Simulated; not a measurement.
The input (input.yaml):

```yaml
crystal:
  periodic: [false, false, false]
  atoms:
    - { symbol: Si, position_ang: [-0.511729, -0.205375, -0.162772] }
    - { symbol: Cl, position_ang: [1.764528, -0.869823, 0.408844] }
    - { symbol: F, position_ang: [-0.19245, -0.413612, -1.696455] }
    - { symbol: F, position_ang: [-1.811471, 0.725873, -0.227755] }
    - { symbol: H, position_ang: [-0.951252, -1.26838, 0.709127] }
    - { symbol: H, position_ang: [1.291462, 0.767056, 0.55834] }
    - { symbol: F, position_ang: [0.410912, 1.26416, 0.410474] }
basis:
  gaussian: { orbitals: def2-SVP }
hamiltonian:
  xc: hf
md:
  timestep: 0.5
  n_steps: 200
  ensemble: nve
  temperature: 100.0
  initial_velocities: maxwell_boltzmann
  seed: 3998
```

Launched with:

```bash
$ dft run input.yaml --threads 2 --pin off --max-ram 3072MiB --backend cpu --events-out ev --progress --plain --runs-dir out
```

Hardware: 2 threads of AMD EPYC 9R45 96-Core Processor (Zen 5) (shared host).

Task: Roughly how long does this run take, and how much memory?

Result: 60 s, with a peak of 0.18 GiB, for 201 ionic steps.
